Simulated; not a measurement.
A set of 12 reactions (group exchange), with CCSD(T)/CBS values in kJ/mol:

| reaction | ΔE |
| --- | --- |
| `B[CH2][Zn][CH3]` + `CC` → `C[CH2][Zn][CH3]` + `BC` | 68.7 |
| `O=COC[SiH2]Cl` + `C[SiH2]F` → `C[SiH](F)[SiH2]Cl` + `COC=O` | -5.3 |
| `C[CH2][Cd][NH2]` + `CCC(C)CC(C)C` → `C[CH](C)[Cd][NH2]` + `CCCC(C)CC` | 12.2 |
| `[AlH2][SiH2][GeH3]` + `[CH3][GeH2][CH3]` → `[CH3][GeH2][CH2][AlH2]` + `[SiH3][GeH3]` | 3.0 |
| `[CH3][Al]([CH3])[CH2]O` + `[SnH4]` → `[CH3][Al]([CH3])[SnH3]` + CH₃OH | -77.1 |
| `[SiH3][O][Cd][O][SiH3]` + `C[CH2][SnH3]` → `C[CH]([SiH3])[SnH3]` + `[OH][Cd][O][SiH3]` | 102.0 |
| `[CH3][Al]([CH3])[CH2]O` + `O=COCI` → `[CH3][Al]([I])[CH2]O` + `CCOC=O` | -188.0 |
| `[OH][Ge]([F])([Cl])[GeH3]` + CH₄ → `[CH3][Ge]([OH])([F])[Cl]` + GeH₄ | 30.1 |
| `[F][GeH2][CH2]Cl` + `C#N` → `N#CCCl` + `[F][GeH3]` | 18.7 |
| `FCO[SiH3]` + `[BH2][AlH2]` → `FC[BH][AlH2]` + `O[SiH3]` | -73.6 |
| `OC(F)([SiH3])S` + `C[SiH2][NH][GeH3]` → `[SiH3][SiH2][NH][GeH3]` + `CC(O)(F)S` | 0.5 |
| `C[Se]B1CO1` + `CC=N` → `C[Se]CC=N` + `B1CO1` | 98.5 |

Isolated molecules relaxed with PBE0-D4/def2-TZVP; ΔE leaves out vibrations. CCSD(T)/CBS is the MP2 limit (def2-TZVPP, def2-QZVPP) plus CCSD(T) − MP2 in def2-TZVPP, frozen cores. This one scheme is used for every species. Functionals use def2-TZVPP. B3LYP here is the variant with VWN-RPA as its local correlation; programs differ in this. def2 core potentials past Kr. For Cd, Ge, I, Se, Sn outer-core shells are correlated without core-valence functions, which leaves a few kJ/mol of doubt a bond. Scalar relativity is left out up to krypton. One conformer a species, not always the lowest. Close contacts that the SMILES don't draw, and that count in the energies: Al···F 2.14 Å in `FC[BH][AlH2]`.

Q: Give the mean, mean absolute and largest difference (level minus CCSD(T)/CBS, kJ/mol) for: PBE-D4, r2SCAN-D4, PBE0-D4, B3LYP-D4, ωB97X-V, ωB97M-V, B2PLYP, PBE0, B3LYP, HF/def2-TZVPP, MP2/def2-TZVPP, HF/def2-QZVPP, MP2/def2-QZVPP, SCS-MP2/def2-QZVPP. (Estimate.)

A: the program gave:
| level | mean | mean absolute | largest |
| --- | --- | --- | --- |
| PBE-D4 | -1.1 | 7.5 | -13.7 |
| r2SCAN-D4 | -0.1 | 4.0 | -11.0 |
| PBE0-D4 | -1.3 | 5.3 | -13.0 |
| B3LYP-D4 | 1.9 | 5.3 | -11.3 |
| ωB97X-V | 0.3 | 3.9 | 11.4 |
| ωB97M-V | 1.0 | 3.8 | 13.6 |
| B2PLYP | 1.9 | 4.4 | 11.1 |
| PBE0 | -1.1 | 5.7 | -15.0 |
| B3LYP | 2.3 | 7.0 | -15.1 |
| HF/def2-TZVPP | 2.8 | 13.2 | 39.1 |
| MP2/def2-TZVPP | 0.7 | 3.0 | 5.8 |
| HF/def2-QZVPP | 2.9 | 13.0 | 39.6 |
| MP2/def2-QZVPP | 0.0 | 2.3 | -6.0 |
| SCS-MP2/def2-QZVPP | 0.9 | 3.3 | 8.3 |

The largest T1 diagnostic in the set is 0.016, for `B1CO1` (customary mark 0.02).

CCSD(T)/CBS is a level of theory with its own doubt, and the functionals carry their triple-zeta basis error, so these figures describe this set and don't rank the functionals.

Wall times of runs on species here (3 to 26 atoms): PBE-D4/def2-TZVPP single point (47 runs), 0.3 to 14 s each on 2 to 6 threads, plus one NVIDIA H100 GPU for 4 of the runs; B97M-V/def2-TZVPP single point (36 runs), 0.85 to 32 s each on 2 to 6 threads, plus one NVIDIA H100 GPU for 3 of the runs; MP2/def2-QZVPP single point (36 runs), 3.7 to 36 s each on 2 to 6 threads, plus one NVIDIA H100 GPU for 7 of the runs; PBE0-D4/def2-TZVP vibrational analysis (33 runs), 1.7 s to 4.7 min each on 2 to 4 threads, plus one NVIDIA H100 GPU for 4 of the runs. They ran on various AMD EPYC, Arm Neoverse and Intel Xeon processors (where recorded). Some hosts and some GPUs were shared, so the times are rough. The program was a development build.
